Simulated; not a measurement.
Geometry (Å), basis def2-TZVPD:
```xyz
1

Ni     0.00000     0.00000     0.00000
```

Output of a run of the program:

```
Functional definition: B2PLYP
integrals: 0.01 GiB planned
315 factors; integrals over basis functions are off by at most 1.2e-4 eV
mean field: 0.13 GiB planned
mean field evaluation 1: about -40661.7230 eV, gradient 2.8e2 eV
mean field evaluation 2: about -40664.3636 eV, gradient 2.8e2 eV
mean field evaluation 4: about -40906.3777 eV, gradient 2.6e2 eV
mean field evaluation 8: about -41026.3033 eV, gradient 2.1e0 eV
mean field evaluation 16: about -41028.0633 eV, gradient 3.6e-1 eV
mean field evaluation 32: about -41031.4792 eV, gradient 5.8e-6 eV
mean field evaluation 64: about -41031.2930 eV, gradient 9.7e0 eV
mean field evaluation 96: about -41031.4756 eV, gradient 1.2e-1 eV
mean field evaluation 128: about -41031.4789 eV, gradient 3.3e-1 eV
mean field evaluation 160: about -40934.3609 eV, gradient 2.0e2 eV
mean field evaluation 192: about -41014.4637 eV, gradient 1.9e1 eV
mean field evaluation 224: about -41031.4723 eV, gradient 2.4e-5 eV
mean field evaluation 256: about -41030.5945 eV, gradient 1.2e-3 eV
mean field evaluation 288: about -41029.6849 eV, gradient 4.3e-1 eV
mean field evaluation 320: about -41030.0054 eV, gradient 3.1e-2 eV
mean field evaluation 352: about -41028.1308 eV, gradient 3.2e0 eV
mean field evaluation 384: about -41029.9775 eV, gradient 2.8e-1 eV
mean field evaluation 416: about -41031.4506 eV, gradient 9.9e-1 eV
mean field evaluation 448: about -41031.4607 eV, gradient 6.8e-2 eV
mean field -41031.47918781 eV, -1507.8790480164 hartree, gradient 5.7e-6 eV, S^2 0.753045; 19 other end points of the search recorded, 0 dependent functions left out
9 core orbitals not correlated
reference -41031.47927763 eV, -1507.8790513172 hartree; 6, 5 occupied and 33, 34 virtual orbitals, 315 factors
second order -12.60765823 eV of doubles, -0.00000000 eV of singles
Total energy: -41034.88334535 eV, -1508.0041484986 hartree
```

Write an input that produces this run.

Several could match; the one computed here: 
Input:
```yaml
crystal:
  periodic: [false, false, false]
  atoms:
    - {symbol: Ni, position_ang: [0.00000000, 0.00000000, 0.00000000]}
basis:
  gaussian:
    orbitals: def2-TZVPD
hamiltonian:
  xc: {name: B2PLYP}
total_charge: -1
magnetization: {spin_polarized: true, initial_magnetization: 1}
correlation: {electrons: outside_noble_gas}
scf: {lower_state_search: full}
```
